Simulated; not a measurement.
GaC₆. Total charge 0; doublet. Geometry r2SCAN-D4/def2-SVP, that of the charge +1 singlet; atoms count from 1.

```xyz
7

Ga    3.159    0.354    0.522
C    -0.187    0.342    0.892
C    -1.587   -0.175   -0.264
C     0.929    0.100    0.155
C    -1.004   -0.591   -1.382
C    -1.495    0.315    0.967
C     0.185   -0.345   -0.890
```

The structure comes from a short search, and lower isomers may exist.

(1) Estimate the Mulliken populations from the PBE0/def2-TZVP orbitals of the program.

(2) Where does the spin sit?

(3) And the Mayer bond orders between heavy atoms (over 0.3)?

## Answers

(1) 
```
atom  charge (e)  spin (α − β)
 Ga1        0.47          0.03
  C2        0.08          0.24
  C3        0.08          0.03
  C4       -0.25         -0.04
  C5       -0.23          0.25
  C6       -0.23          0.25
  C7        0.08          0.24
```
Mulliken values depend strongly on the basis.

(2) Summed by element: Ga 0.03, C 0.97, of 1 unpaired in all. Largest on single atoms: C6 0.25, C5 0.25, C7 0.24.

(3) Ga1–C4 0.53 (2.27 Å); C2–C4 1.40 (1.36 Å); C2–C6 1.62 (1.31 Å); C3–C5 1.51 (1.33 Å); C3–C6 1.51 (1.33 Å); C4–C7 1.40 (1.36 Å); C5–C7 1.61 (1.31 Å).
